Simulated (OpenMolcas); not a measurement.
Co2+ (d7) in a complex was computed by SS-CASPT2, IPEA 0.25 Eh, imaginary shift 0.1 Eh with the d shell active (OpenMolcas, ANO-RCC-VDZP on the metal). Its lowest spin-free states, and all those of the highest spin:

```csv
2S+1,Degeneracy,E (cm-1)
4,2,0
4,1,1430
4,2,1840
4,2,5130
2,2,14100
4,1,14140
2,2,14310
2,2,14390
2,1,15260
2,2,16560
2,1,17210
4,2,17470
```

**Question.** Is the site octahedral, tetrahedral or cube-like, axial, or of lower symmetry?

**Answer.** The states with 2S+1 = 4 have orbital degeneracies 2, 1, 2, 2, 1, 2. There are pairs but no triples, so the site is axial: not cubic, but with a proper or improper axis of order three or more. The run had Co2+ with 2 ligands (cyanide (C-bound)) in linear coordination (D∞h) at 1.77 Å. Ligand basis ANO-RCC-VDZP.

Roots that are degenerate in the reference are averaged as groups; the widest CASPT2 spread within a group is 37 cm-1 (the 2-fold group of multiplicity 2 near 35300 cm-1 above the lowest state of its run). Shifts and gaps below about the spread of the groups concerned are not significant. Over all roots computed the reference weight is 0.73 to 0.75; a low but even weight reflects the number of correlated electrons. The least metal-like active orbital is 83 % on the metal (Löwdin) and no ligand orbital is active, so the numbers are rough. A single d shell leaves out the double-shell effect, which counts most for late 3d ions, where the CASPT2 field can be off either way by tens of per cent. Ligand-to-metal charge-transfer states are missing. With cyanide B can be far above the real value. With no ligand orbital active B as a rule stays too high, so bands that hang on it stand too high and its fall with covalency is understated. No π* orbital is active, which lowers the field, and the bond length is a model value, so 10Dq can be off either way by tens of per cent, and charge-transfer states below the high d-d states are missing. No measured value stands beside these numbers; the geometry was imposed, not optimised, and the real ion may take another.

Time and hardware: the OpenMolcas run behind this (5 atoms in its input) took 31 s of wall time on one thread of Arm Neoverse V2. Command: `OMP_NUM_THREADS=1 MOLCAS_MEM=2457 MOLCAS_PROJECT=a pymolcas a.inp > a.log`. The host was shared with other jobs.
